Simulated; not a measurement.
U IV, 89 electrons, occupied as [Rn] 5f3 (the NIST ground configuration). Method: scalar-relativistic Kohn-Sham, r2SCAN, spin-polarised, spherical densities, finite nucleus; open shells are filled with parallel spins first (spin-orbit coupling, left out, can overturn this in heavy ions); meta-GGA in the generalised Kohn-Sham scheme; Fermi nuclear charge, rms radius 5.8571 fm; computed with a radial shooting solver on a logarithmic mesh with Libxc functionals.

Unscreened Slater integrals over Kohn-Sham orbitals (cm^-1). They are taken over the spin-up orbitals.

| integral | value |
|---|---|
| F0(5f,5f) | 143070 |
| F2(5f,5f) | 70667 |
| F4(5f,5f) | 45786 |
| F6(5f,5f) | 33459 |
| F0(5f,6p) | 121980 |
| F2(5f,6p) | 56922 |
| G2(5f,6p) | 40918 |
| G4(5f,6p) | 29827 |
| F0(5f,6s) | 137270 |
| G3(5f,6s) | 46074 |
| F0(5f,5d) | 170760 |
| F2(5f,5d) | 78498 |
| F4(5f,5d) | 49751 |
| G1(5f,5d) | 91124 |
| G3(5f,5d) | 56010 |
| G5(5f,5d) | 39849 |
| F0(6p,6p) | 111390 |
| F2(6p,6p) | 61229 |
| F0(6p,6s) | 120720 |
| G1(6p,6s) | 76171 |
| F0(6p,5d) | 135370 |
| F2(6p,5d) | 45718 |
| G1(6p,5d) | 13784 |
| G3(6p,5d) | 13132 |
| F0(6s,6s) | 134250 |
| F0(6s,5d) | 157910 |
| G2(6s,5d) | 27502 |
| F0(5d,5d) | 222920 |
| F2(5d,5d) | 118220 |
| F4(5d,5d) | 80475 |

Derived for the open shells (J is the average intra-shell exchange parameter used in DFT+U). 5f: F4/F2 = 0.648, F6/F2 = 0.473, J = (286 F2 + 195 F4 + 250 F6)/6435 = 5828 cm^-1.

Run time: the run behind this took 0.22 s on one thread (processor not recorded).
